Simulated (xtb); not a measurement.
xtb input (GFN-FF):

```bash
xtb mol.xyz --gfnff --opt tight --chrg 1 --uhf 0
```
mol.xyz:
```
5

Zn    -0.34635109    -0.19918104    -0.27335905
C      1.09346963     0.62883710     0.86302549
H      1.56320467    -0.22494741     1.34319911
H      0.54464400     1.28148225     1.53608599
H      1.72186619     1.14587364     0.14333342
```

End of the output:

```
         :::::::::::::::::::::::::::::::::::::::::::::::::::::
         ::                     SUMMARY                     ::
         :::::::::::::::::::::::::::::::::::::::::::::::::::::
         :: total energy               0.829043577366 Eh    ::
         :: gradient norm              0.000059109809 Eh/a0 ::
         ::.................................................::
         :: bond energy               -0.587006955603 Eh    ::
         :: angle energy               0.000005059820 Eh    ::
         :: torsion energy             0.000000000000 Eh    ::
         :: repulsion energy           0.018734067333 Eh    ::
         :: electrostat energy         1.398420059558 Eh    ::
         :: dispersion energy         -0.001108653742 Eh    ::
         :: HB energy                  0.000000000000 Eh    ::
         :: XB energy                  0.000000000000 Eh    ::
         :: bonded atm energy          0.000000000000 Eh    ::
         :: external energy            0.000000000000 Eh    ::
         :: add. restraining           0.000000000000 Eh    ::
         :: total charge               1.000000000000 e     ::
         :::::::::::::::::::::::::::::::::::::::::::::::::::::

           -------------------------------------------------
          |                Property Printout                |
           -------------------------------------------------

molecular dipole:
                 x           y           z       tot (Debye)
 q only:        1.141       0.656       0.900       4.052
           -------------------------------------------------
          |                Geometry Summary                 |
           -------------------------------------------------

      molecular mass/u    :       80.4123407
   center of mass at/Å    :       -0.1436127      -0.0825894      -0.1133469
  moments of inertia/u·Å² :        0.3179301E+01   0.5822309E+02   0.5822309E+02
rotational constants/cm⁻¹ :        0.5302307E+01   0.2895352E+00   0.2895352E+00

 * 3 selected distances

     #   Z          #   Z                                           value/Å
     2   6 C        3   1 H                                       1.0917522 (min)
     2   6 C        4   1 H                                       1.0917522 (max)
     2   6 C        5   1 H                                       1.0917522

 * 1 distinct bonds (by element types)

   Z      Z             #   av. dist./Å        max./Å        min./Å
   1 H    6 C           3     1.0917522     1.0917522     1.0917522

optimized geometry written to: xtbopt.xyz

           -------------------------------------------------
          | TOTAL ENERGY                0.829043577366 Eh   |
          | GRADIENT NORM               0.000059109809 Eh/α |
           -------------------------------------------------
########################################################################
[WARNING] Runtime exception occurred
-1- gfnff_setup: Could not read topology file.
########################################################################

------------------------------------------------------------------------
------------------------------------------------------------------------
 total:
Note: The following floating-point exceptions are signalling: IEEE_UNDERFLOW_FLAG IEEE_DENORMAL
normal termination of xtb
 SCF:
 ANC optimizer:
```
